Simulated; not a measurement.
Species: the lead ion Pb4+. Configuration: [Xe] 4f14 5d10. All-electron calculation, scalar-relativistic Kohn-Sham, PBEsol, spin-polarised, spherical densities, point nucleus. Program: a radial shooting solver on a logarithmic mesh with Libxc functionals.

Unscreened Slater integrals over Kohn-Sham orbitals (hartree). They are taken over the spin-up orbitals.

integral      value
F0(5d,5d)   0.71647
F2(5d,5d)   0.37696
F4(5d,5d)   0.25243
F0(5d,5p)   0.79807
F2(5d,5p)   0.40494
G1(5d,5p)   0.49406
G3(5d,5p)   0.30790
F0(5d,4f)   0.91984
F2(5d,4f)   0.22406
F4(5d,4f)   0.10530
G1(5d,4f)  0.068095
G3(5d,4f)  0.067194
G5(5d,4f)  0.054687
F0(5d,5s)   0.83141
G2(5d,5s)   0.33093
F0(5p,5p)   0.92251
F2(5p,5p)   0.49785
F0(5p,4f)    1.1384
F2(5p,4f)   0.35158
G2(5p,4f)   0.12393
G4(5p,4f)   0.10782
F0(5p,5s)   0.97976
G1(5p,5s)   0.65303
F0(4f,4f)    2.0101
F2(4f,4f)    1.0105
F4(4f,4f)   0.64624
F6(4f,4f)   0.46860
F0(4f,5s)    1.2690
G3(4f,5s)   0.16303
F0(5s,5s)    1.0531

The run behind this took 0.35 s of wall time on one thread (processor not recorded).
